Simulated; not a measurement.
H8N3Si3, charge +1, singlet, geometry from GFN2-xTB of the parent state (a state made from the parent by changing its charge); HF/STO-3G.

Input for the program:
Input:
```yaml
crystal:
  periodic: [false, false, false]
  atoms:
    - {symbol: N, position_ang: [0.97128942, 1.38993730, -0.17320413]}
    - {symbol: Si, position_ang: [1.75330031, -0.08677387, -0.17183149]}
    - {symbol: N, position_ang: [0.66248570, -1.48036245, -0.15613117]}
    - {symbol: Si, position_ang: [-0.99162389, -1.34963151, 0.24420475]}
    - {symbol: N, position_ang: [-1.68418900, 0.15527348, -0.17831757]}
    - {symbol: Si, position_ang: [-0.66363073, 1.57086144, 0.14513596]}
    - {symbol: H, position_ang: [2.68707511, -0.34638794, 0.97568392]}
    - {symbol: H, position_ang: [2.57572476, -0.34018384, -1.39231583]}
    - {symbol: H, position_ang: [1.10062366, -2.37593949, -0.02010163]}
    - {symbol: H, position_ang: [-1.72116822, -2.42527539, -0.48092993]}
    - {symbol: H, position_ang: [-1.25108403, -1.52069039, 1.69505650]}
    - {symbol: H, position_ang: [-2.05396142, 0.17396467, -1.11494531]}
    - {symbol: H, position_ang: [-1.28959927, 2.62358772, -0.70135263]}
    - {symbol: H, position_ang: [-1.06735281, 1.87460119, 1.54734565]}
basis:
  gaussian:
    orbitals: STO-3G
hamiltonian:
  xc: hf
total_charge: 1
```

Task: Predict the main parts of the log of this run.

Result: 
```
Functional definition: HF
615 factors; integrals over basis functions are off by at most 3.8e-5 eV
mean field evaluation 1: about -27816.3762 eV, gradient 3.3e1 eV
mean field evaluation 2: about -27816.5002 eV, gradient 3.3e1 eV
mean field evaluation 4: about -27821.2314 eV, gradient 6.4e0 eV
mean field evaluation 8: about -27822.0080 eV, gradient 3.5e-1 eV
mean field evaluation 16: about -27822.0215 eV, gradient 3.4e-2 eV
mean field evaluation 32: about -27820.9475 eV, gradient 3.1e0 eV
mean field evaluation 64: about -27801.9140 eV, gradient 6.2e1 eV
mean field evaluation 96: about -27810.5557 eV, gradient 1.6e1 eV
mean field -27822.02153687 eV, -1022.4404330364 hartree, gradient 2.0e-5 eV, S^2 0.000000; 2 other end points of the search recorded, 0 dependent functions left out
reference -27822.02153687 eV, -1022.4404330364 hartree; 35, 35 occupied and 15, 15 virtual orbitals, 615 factors
Total energy: -27822.02153687 eV, -1022.4404330364 hartree
```
